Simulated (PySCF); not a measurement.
**How the electrostatic solvation energy scales with the dielectric constant**

System: CdTe (SMILES [Cd]=[Te]), singlet, at a GFN2-xTB geometry (such geometries of metal compounds can be far from the true shape) (core potentials on Cd, Te). Level: PBE0/def2-SVP (PySCF). Sums are taken with unrounded values, so a last digit can differ.

IEF-PCM at a fixed geometry gives E(solvent) - E(gas) = -25.36 kcal/mol in methanol (ε = 32.613). Other solvents: dichloromethane (ε = 8.93), tetrahydrofuran (ε = 7.4257), chloroform (ε = 4.7113).

Question: Estimate the other solvents by scaling with f(ε) = (ε - 1)/(2ε + 1) (Onsager, for a dipole).

Answer: f = 0.4774 for methanol; each estimate is -25.36 × f(ε)/0.4774.
| solvent | f(ε) | estimate (kcal/mol) | IEF-PCM run (kcal/mol) |
|---|---|---|---|
| dichloromethane | 0.4205 | -22.34 | -21.29 |
| tetrahydrofuran | 0.4054 | -21.54 | -20.27 |
| chloroform | 0.3561 | -18.92 | -17.11 |
The scaling leaves out higher multipoles, the cavity's shape and the solute's polarisation. Cavity and dispersion terms are in neither column.
